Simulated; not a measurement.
A set of 12 reactions (ligand exchange), with CCSD(T)/CBS values in kJ/mol:

```tsv
reaction	ΔE
`[CH3][AlH][Br]` + `BO` → `B[O][AlH][CH3]` + HBr	31.3
`CNB(F)F` + H–F → `FB(F)F` + CH₃NH₂	-14.4
`O[SiH](O)/C=[CH]\[GeH3]` + NH₃ → `N[SiH](O)O` + `C=[CH][GeH3]`	-68.8
`F/C=C/[S][AlH2]` + `N[SiH2]S` → `N[SiH2][S][AlH2]` + `F/C=C\S`	-26.5
`B[S][GaH][Cl]` + `OBF` → `BOBF` + `[SH][GaH][Cl]`	-27.1
`B[SiH](C)BF` + `O[SiH2]S` → `O[SiH2]SBF` + `B[SiH2]C`	-99.1
`B/C=C\O[SiH2][GaH2]` + HI → `[GaH2][I]` + `B/C=C/O[SiH3]`	-149.8
`BCCO` + `C[SiH2]N[SiH3]` → `BN([SiH3])[SiH2]C` + `CCO`	-129.7
`O[SiH]([SiH3])[TeH]` + `[OH][Ga]([Br])[Br]` → `[SiH3][O][Ga]([Br])[Br]` + `O[SiH2][TeH]`	-94.8
`O=C([SiH3])OCO` + `CN[SiH3]` → `CN([SiH3])[SiH3]` + `O=COCO`	-69.8
`[CH3][Al]([CH3])[O]BCl` + `OCC(F)(F)F` → `FC(F)(F)COBCl` + `[CH3][Al]([CH3])[OH]`	30.5
`BO[SiH2]C#C` + NH₃ → `C#C[SiH2]N` + `BO`	36.7
```

Calculated with an electronic-structure code (gas phase, PBE0-D4/def2-TZVP geometries, no zero-point term in ΔE). CCSD(T)/CBS is the MP2 limit (def2-TZVPP, def2-QZVPP) plus CCSD(T) − MP2 in def2-TZVPP, frozen cores. This one scheme is used for every species. Double bonds are as drawn, so ΔE can hold a change between cis and trans. Functionals use def2-TZVPP. B3LYP here is the variant with VWN-RPA as its local correlation; programs differ in this. Elements past krypton have def2 core potentials. For Br, Ga, Ge, I, Te outer-core shells are correlated without core-valence functions, which leaves a few kJ/mol of doubt a bond. Scalar relativity is left out up to krypton. One conformer a species, not always the lowest. Close contacts that the SMILES don't draw, and that count in the energies: Cl···Al 2.55 Å in `[CH3][Al]([CH3])[O]BCl`.

Give the mean, mean absolute and largest difference (level minus CCSD(T)/CBS, kJ/mol) for: PBE0-D4, B3LYP-D4, ωB97X-V, PBE, r2SCAN, PBE0, B3LYP, MP2/def2-TZVPP, CCSD/def2-TZVPP, HF/def2-QZVPP, SCS-MP2/def2-QZVPP, HF/CBS(def2), MP2/CBS(def2), CCSD/CBS(def2). (Estimate.)

The program gave:
```
             level   mean  mean absolute  largest
           PBE0-D4    4.4            5.6     18.2
          B3LYP-D4   -0.9            3.4     -7.7
           ωB97X-V    0.1            2.2      4.1
               PBE    6.0            8.6     28.0
            r2SCAN    1.1            3.2      8.1
              PBE0    3.3            5.4     16.9
             B3LYP   -2.7            5.5    -11.2
    MP2/def2-TZVPP   -2.9            4.1     -9.4
   CCSD/def2-TZVPP   -2.6            3.0     -7.6
     HF/def2-QZVPP  -12.4           15.3    -36.7
SCS-MP2/def2-QZVPP   -4.1            4.4    -13.7
      HF/CBS(def2)  -12.5           15.4    -37.0
     MP2/CBS(def2)   -1.8            4.0    -12.8
    CCSD/CBS(def2)   -1.5            2.3     -4.9
```

The largest T1 diagnostic in the set is 0.015, for `O=C([SiH3])OCO` (customary mark 0.02).

CCSD(T)/CBS is a level of theory with its own doubt, and the functionals carry their triple-zeta basis error, so these figures describe this set and don't rank the functionals.

Wall times of runs on species here (2 to 15 atoms): PBE0-D4/def2-TZVPP single point (46 runs), 0.15 to 12 s each on 2 to 4 threads, plus one NVIDIA H100 GPU for 5 of the runs; B3LYP-D4/def2-TZVPP single point (46 runs), 0.25 to 17 s each on 2 to 4 threads, plus one NVIDIA H100 GPU for 5 of the runs; CCSD(T)/def2-QZVPP single point (10 runs), 0.75 to 80 s each on 2 to 4 threads, plus one NVIDIA H100 GPU for 3 of the runs; MP2/def2-QZVPP single point (36 runs), 3.3 to 46 s each on 2 to 4 threads, plus one NVIDIA H100 GPU for 6 of the runs; CCSD(T)/def2-TZVPP single point (46 runs), 0.25 s to 7.2 min each on 2 to 4 threads, plus one NVIDIA H100 GPU for 9 of the runs; PBE0-D4/def2-TZVP vibrational analysis (39 runs), 1.2 s to 4.7 min each on 2 to 4 threads, plus one NVIDIA H100 GPU for 3 of the runs. They ran on various AMD EPYC, Arm Neoverse and Intel Xeon processors (where recorded). Some hosts and some GPUs were shared, so the times are rough. The program was a development build.
